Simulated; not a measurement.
Species: Mg IV. Configuration: [He] 2s2 2p5. All-electron calculation, non-relativistic Kohn-Sham, TPSS, spin-polarised, spherical densities, point nucleus; open shells are filled with parallel spins first; meta-GGA in the generalised Kohn-Sham scheme. Program: a radial shooting solver on a logarithmic mesh with Libxc functionals.

Normalised radial functions P(r) = r R(r), r in bohr:

| r | 2p up |
|---|---|
| 0.01269 | 0.0084 |
| 0.0155 | 0.0123 |
| 0.01893 | 0.0180 |
| 0.02312 | 0.0262 |
| 0.02824 | 0.0380 |
| 0.03477 | 0.0554 |
| 0.04246 | 0.0791 |
| 0.05186 | 0.1119 |
| 0.06335 | 0.1565 |
| 0.07737 | 0.2159 |
| 0.09526 | 0.2966 |
| 0.1164 | 0.3948 |
| 0.1421 | 0.5138 |
| 0.1736 | 0.6511 |
| 0.2137 | 0.8060 |
| 0.261 | 0.9548 |
| 0.3188 | 1.0855 |
| 0.3894 | 1.1751 |
| 0.4756 | 1.2011 |
| 0.5856 | 1.1471 |
| 0.7153 | 1.0196 |
| 0.8736 | 0.8331 |
| 1.067 | 0.6146 |
| 1.303 | 0.4019 |
| 1.605 | 0.2231 |
| 1.96 | 0.1065 |
| 2.394 | 0.0410 |

2p up: eigenvalue -97.938 eV, 0 radial nodes, <r> = 0.639 bohr, 90 % of the charge inside 1.07 bohr.

The run behind this needed 0.11 s on one thread (processor not recorded).
